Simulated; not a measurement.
C₃H₉NSi, SMILES `CCC(=N)[SiH3]`. The species carries charge 0 and has multiplicity 1.

```xyz
14

C     1.5905    0.3119   -0.5205
C     0.6891    0.5400    0.6869
C    -0.7674    0.3302    0.3751
N    -1.6864    1.1894    0.5574
Si   -1.3453   -1.3184   -0.3766
H     1.4984   -0.7087   -0.9017
H     1.3380    0.9948   -1.3345
H     2.6380    0.4696   -0.2572
H     0.8258    1.5526    1.0842
H     0.9728   -0.1586    1.4836
H    -1.3038    2.0596    0.9443
H    -0.5393   -2.4384    0.1857
H    -1.1295   -1.3031   -1.8484
H    -2.7809   -1.5209   -0.0783
```

What are the harmonic wavenumbers in cm⁻¹ at PBE0-D4/def2-TZVP (finite differences of forces, unscaled)? (An estimate is asked.)

The calculation gave: 70, 91, 177, 216, 284, 396, 440, 604, 630, 689, 793, 902, 920, 935, 940, 946, 1055, 1105, 1122, 1267, 1336, 1345, 1408, 1462, 1492, 1494, 1696, 2210, 2221, 2264, 3026, 3051, 3069, 3123, 3134, 3375.

Is this a minimum?

Yes, all 36 modes are real.

Give the ideal-gas thermochemistry at 298.15 K and 1 bar (rigid rotor, harmonic oscillator; point group C1, symmetry number 1).

Zero-point energy 294.8 kJ/mol; H(298) − E = 316.8 kJ/mol; entropy 351.0 J/(mol·K), of which translation 164.6, rotation 112.0, vibration 74.4; G(298) − E = 212.1 kJ/mol. Modes under 100 cm⁻¹ are hindered rotations or soft bends, so the harmonic entropy is rough.

And at 400, 500, 600, 800 and 1000 K?


| T (K) | H − E (kJ/mol) | S (J/mol/K) | G − E (kJ/mol) |
| --- | --- | --- | --- |
| 400 | 330.0 | 389.1 | 174.4 |
| 500 | 345.8 | 424.1 | 133.7 |
| 600 | 363.8 | 457.0 | 89.6 |
| 800 | 405.4 | 516.6 | -7.9 |
| 1000 | 452.6 | 569.2 | -116.5 |

Wall times of runs on this molecule (14 atoms): PBE0-D4/def2-TZVP relaxation, 57 s; PBE0-D4/def2-TZVP vibrational analysis, 4.3 min. They ran on 4 threads of Arm Neoverse V1. The hosts were shared, and the program was a development build.
